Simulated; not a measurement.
A CCSD(T) single point on C3H10Se3Si (`C[Se][SiH]([Se]C)[Se]C`).

```yaml
crystal:
  periodic: [false, false, false]
  atoms:
    - {symbol: C, position_ang: [-2.964275, 1.236105, 0.411734]}
    - {symbol: Se, position_ang: [-2.192138, 0.212226, -1.070199]}
    - {symbol: Si, position_ang: [-0.440622, -0.716987, 0.022399]}
    - {symbol: Se, position_ang: [0.790748, -1.916383, -1.450047]}
    - {symbol: C, position_ang: [1.405984, -0.415617, -2.544860]}
    - {symbol: Se, position_ang: [0.741356, 0.953387, 1.008723]}
    - {symbol: C, position_ang: [1.903480, -0.216962, 2.064068]}
    - {symbol: H, position_ang: [-3.832766, 1.748689, 0.000871]}
    - {symbol: H, position_ang: [-2.246475, 1.961818, 0.785757]}
    - {symbol: H, position_ang: [-3.277693, 0.563868, 1.207547]}
    - {symbol: H, position_ang: [-0.853356, -1.698697, 1.062112]}
    - {symbol: H, position_ang: [0.595517, -0.052885, -3.172003]}
    - {symbol: H, position_ang: [2.215937, -0.798337, -3.162925]}
    - {symbol: H, position_ang: [1.772861, 0.377281, -1.895185]}
    - {symbol: H, position_ang: [2.612816, 0.430594, 2.576242]}
    - {symbol: H, position_ang: [2.433969, -0.898577, 1.402075]}
    - {symbol: H, position_ang: [1.315458, -0.769824, 2.793588]}
basis:
  gaussian: {orbitals: def2-TZVPP}
correlation: {method: ccsd_t}
output: {orbitals: {seedname: orbitals}}
```

```sh
$ dft run in.yaml --threads 4 --pin off --events-out ev --progress --plain --max-ram 46080MiB --backend cuda --devices 0, --max-vram 37GiB
```

Log, shortened:

```
Functional definition: HF
2553 factors; integrals over basis functions are off by at most 8.3e-4 eV
mean field evaluation 1: about -207020.9836 eV, gradient 3.3e1 eV
mean field evaluation 2: about -207021.4685 eV, gradient 3.3e1 eV
mean field evaluation 4: about -207024.9480 eV, gradient 4.9e0 eV
mean field evaluation 8: about -207025.0474 eV, gradient 2.8e-1 eV
mean field evaluation 16: about -207025.0479 eV, gradient 2.4e-6 eV
mean field -207025.04785386 eV, -7608.0301820120 hartree, gradient 2.4e-6 eV, S^2 0.000000; 0 other end points of the search recorded, 0 dependent functions left out
35 core orbitals not correlated: weight in the atoms' cores, before any rotation towards them, 1.000 or more for the frozen orbitals, at most 0.000 for the correlated occupied ones
reference -207025.04785386 eV, -7608.0301820120 hartree; 37, 37 occupied and 347, 347 virtual orbitals, 2553 factors
second order -40.27870885 eV of doubles, -0.00000000 eV of singles
cycle   1  -40.52271806 eV  change   -2.4e-1 eV  update   1.4e-1
cycle   2  -41.58382486 eV  change    -1.1e0 eV  update   3.8e-2
cycle   3  -41.74180191 eV  change   -1.6e-1 eV  update   1.8e-2
cycle   4  -41.72114614 eV  change    2.1e-2 eV  update   4.4e-3
cycle   5  -41.72135639 eV  change   -2.1e-4 eV  update   2.2e-3
cycle   6  -41.72191902 eV  change   -5.6e-4 eV  update   6.8e-4
cycle   7  -41.72134856 eV  change    5.7e-4 eV  update   2.8e-4
cycle   8  -41.72132190 eV  change    2.7e-5 eV  update   8.9e-5
perturbative correction -1.73385489 eV, -0.0637179921 hartree
Total energy: -207068.50303066 eV, -7609.6271303044 hartree
```

Run time 69 s (4 threads of an AMD EPYC 7R13 on a shared host and a share of an NVIDIA H100 80 GB); peak host memory 1.1 GiB.

The correlation energy is -43.455 eV, 4.0 % of it from (T); the T1 diagnostic reads 0.0097.
